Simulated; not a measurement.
The gradient vanishes at this geometry of Ga(Me)2(NH2) (point group C1).

```xyz
12

Ga     0.0823    -0.0172     0.0930
C     -1.2982    -1.3949    -0.1430
H     -1.0913    -1.9863    -1.0395
H     -2.2874    -0.9500    -0.2722
H     -1.3332    -2.0772     0.7083
C      0.2668     1.6552    -0.9207
H      0.3351     1.4550    -1.9930
H      1.1544     2.2138    -0.6185
H     -0.6070     2.2945    -0.7697
N      1.3313    -0.3310     1.3856
H      2.0992     0.2865     1.5954
H      1.3477    -1.1484     1.9743
```
Charge 0, spin multiplicity 1.

Q: Minimum or saddle, according to r2SCAN/def2-TZVP, unrestricted?

A: Minimum. Vibrational wavenumbers (cm⁻¹): 40, 49, 140, 148, 166, 280, 432, 542, 593, 637, 666, 687, 720, 748, 767, 1219, 1221, 1447, 1452, 1456, 1457, 1561, 3031, 3032, 3108, 3109, 3125, 3125, 3572, 3676. No other multiplicity that converged ends lower. At this point <S²> = 0.00.
